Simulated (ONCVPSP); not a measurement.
**Pseudopotential generation for lanthanum (La): ONCV, PBE, scalar-relativistic.**

ONCVPSP 4.0.1 was run on this input:

```
# ATOM AND REFERENCE CONFIGURATION
# atsym  z   nc   nv     iexc    psfile
  La 57.00    9    4        4      upf
#
#   n    l    f
    1    0    2.00
    2    0    2.00
    2    1    6.00
    3    0    2.00
    3    1    6.00
    3    2   10.00
    4    0    2.00
    4    1    6.00
    4    2   10.00
    5    0    2.00
    5    1    6.00
    5    2    1.00
    6    0    2.00
#
# PSEUDOPOTENTIAL AND OPTIMIZATION
# lmax
    3
#
#   l,   rc,      ep,       ncon, nbas, qcut
    0    2.15    0.00    3    6    4.90
    1    3.05    0.00    4    7    5.30
    2    2.50    0.00    3    7    3.30
    3    2.15    0.36    3    8    5.10
#
# LOCAL POTENTIAL
# lloc, lpopt,  rc(5),   dvloc0
    3    5    2.15    0.00
#
# VANDERBILT-KLEINMAN-BYLANDER PROJECTORs
# l, nproj, debl
    0    2    2.40
    1    2    0.30
    2    2    0.80
    3    0    3.80
#
# MODEL CORE CHARGE
# icmod, fcfact, rcfact
    0    0.00    0.00
#
# LOG DERIVATIVE ANALYSIS
# epsh1, epsh2, depsh
   -3.00    5.00    0.02
#
# OUTPUT GRID
# rlmax, drl
    6.00    0.01
#
# TEST CONFIGURATIONS
# ncnf
    4
# nvcnf
#   n    l    f
    4
    5    0    2.00
    5    1    6.00
    5    2    1.00
    6    0    1.00
#
    4
    5    0    2.00
    5    1    6.00
    5    2    1.00
    6    0    0.00
#
    4
    5    0    2.00
    5    1    6.00
    5    2    0.00
    6    0    0.00
#
    5
    5    0    2.00
    5    1    6.00
    5    2    0.00
    6    0    2.00
    4    3    1.00
#
```

Command:

```bash
oncvpsp.x < La.dat > La.out
```

Output (shortened: citation, most of the input echo, consistency checks and plot data are left out):

```
[... start of the log left out ...]
   3   2 10.0000  -30.65891751
   4   0  2.0000  -10.26030449
   4   1  6.0000   -7.81771601
   4   2 10.0000   -4.28376684
   5   0  2.0000   -1.89340706   -1.89283986    5.67D-04
   5   1  6.0000   -1.28320432   -1.28316175    4.26D-05
   5   2  1.0000   -0.54013122   -0.53984320    2.88D-04

    Total energies and differences
      AE_ref= -8.49328529D+03  AE_tst= -8.49266590D+03  dif=  6.19D-01
      PS_ref= -3.18189870D+01  PS_tst= -3.11996615D+01  dif=  6.19D-01
      PSP excitation error=  6.41D-05

Test configuration 3

   n   l     f        eae           eps        diff
   1   0  2.0000-1424.99408185
   2   0  2.0000 -227.57172634
   2   1  6.0000 -204.04483573
   3   0  2.0000  -49.35267904
   3   1  6.0000  -41.84109470
   3   2 10.0000  -31.05301443
   4   0  2.0000  -10.64986060
   4   1  6.0000   -8.20691037
   4   2 10.0000   -4.67240672
   5   0  2.0000   -2.26616219   -2.26382843    2.33D-03
   5   1  6.0000   -1.64429282   -1.64356057    7.32D-04

    Total energies and differences
      AE_ref= -8.49328529D+03  AE_tst= -8.49196951D+03  dif=  1.32D+00
      PS_ref= -3.18189870D+01  PS_tst= -3.05039416D+01  dif=  1.32D+00
      PSP excitation error=  7.30D-04

Test configuration 4

sratom123: lschfb convergence ERROR n,l,iter=   4   3   4
```

The run stopped because the all-electron bound-state solver failed for one shell.

The run took about 6.4 s on one core of a shared server CPU.
